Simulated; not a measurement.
The numbers below are computed, except where a source is named.
Question: Coulomb parameter of the 5f shell of the curium ion Cm+ in the model configuration [Rn] 5f8 7s1, as a second difference U = [E(n + 0.5) + E(n - 0.5) - 2 E(n)] / (0.5)^2 with all orbitals relaxed. "Bare": the charge of the atom changes with n. "Screened": the 7s shell takes up the change at fixed total charge, which measures U(5f,5f) + U(7s,7s) - 2 U(5f,7s). Level of theory: Dirac Kohn-Sham, PBEsol, spin-unpolarised, spherical densities, point nucleus; open shells are shared between the two j in proportion to 2j + 1 (a radial shooting solver on a logarithmic mesh with Libxc functionals). Estimate both.

Answer: U(bare) = 11.503 eV, U(screened by 7s) = 3.217 eV.

Time and hardware: 5 timed runs behind this took 0.18 to 0.19 s of wall time each (median 0.19 s), on one thread (processor not recorded).
